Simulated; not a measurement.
An input meant for C₁₀⁻ (charge -1, doublet).

```yaml
crystal:
  periodic: [true, true, true]
  atoms:
    - {symbol: C, position_ang: [1.852812, 1.145440, -0.056238]}
    - {symbol: C, position_ang: [-2.175974, 0.162710, 0.041408]}
    - {symbol: C, position_ang: [0.760281, 1.860045, -0.045187]}
    - {symbol: C, position_ang: [0.479754, -1.953657, 0.021556]}
    - {symbol: C, position_ang: [-1.711109, -1.057276, 0.051921]}
    - {symbol: C, position_ang: [-0.519521, 2.118058, -0.022718]}
    - {symbol: C, position_ang: [-1.537074, 1.300885, 0.011371]}
    - {symbol: C, position_ang: [1.666736, -1.410595, -0.011693]}
    - {symbol: C, position_ang: [-0.823931, -2.014922, 0.048397]}
    - {symbol: C, position_ang: [2.008015, -0.150688, -0.038816]}
basis:
  gaussian: {orbitals: ANO-RCC-VTZP}
total_charge: -1
magnetization: {spin_polarized: true, initial_magnetization: 1}
hamiltonian: {xc: {name: SVWN5}}
scf: {omitted_lower_state_checks: [starts]}
```

```sh
$ dft run in.yaml --threads 4 --pin off --events-out ev --progress --plain --max-ram 8704MiB
```

**Question.** Predict how the program answers.

**Answer.** The program refused the input. The species is marked periodic without a cell.
```
Error: YAML parse error: error: line 2 column 3: crystal: missing field `lattice` (a structure is typed as `lattice` and `atoms`, a molecule's as `atoms` in Å alone, or read from a run's directory, `checkpoint`)
 --> <input>:2:3
1 | crystal:
2 |   periodic: [true, true, true]
3 |   atoms:
4 |     - {symbol: C, position_ang: [1.852812, 1.145440, -0.056238]}
```

Timing: the run behind this (10 atoms in its input) lasted 0.05 s of wall time on 4 threads of Arm Neoverse V2. The host was shared, and the program was a development build.
